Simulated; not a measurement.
Polarisability of the fermium ion Fm2+, [Rn] 5f12, at imaginary frequency. Calculated with a radial shooting solver on a logarithmic mesh with Libxc functionals: scalar-relativistic Kohn-Sham, LB94 model potential, spin-unpolarised, spherical densities, finite nucleus; Fermi nuclear charge, rms radius 5.89 fm (estimated from 0.836 A^(1/3) + 0.57 fm). Response by self-consistent Sternheimer equations with the Hartree and adiabatic LDA kernel, the relativistic mass of each level held fixed and spin-orbit coupling left out.

w (hartree),alpha1(iw) (bohr^3)
0.00266,9.194
0.0143,9.189
0.0360,9.159
0.0697,9.065
0.118,8.847
0.186,8.444
0.280,7.838
0.413,7.063
0.605,6.142
0.892,5.040
1.35,3.760
2.12,2.443
3.59,1.311
6.94,0.5189
17.5,0.1175

Static values: alpha1 = 9.195 bohr^3 (1.363 angstrom^3; uncoupled 22.37). C6 = 66.57, triple-dipole C9 = 397.1 atomic units. One-pole (London) frequency 4 C6 / (3 alpha1^2) = 1.050 hartree, against 1.010 for minus the highest occupied eigenvalue.

Time and hardware: the calculation behind this took 1.9 s (wall time) on one thread (processor not recorded).
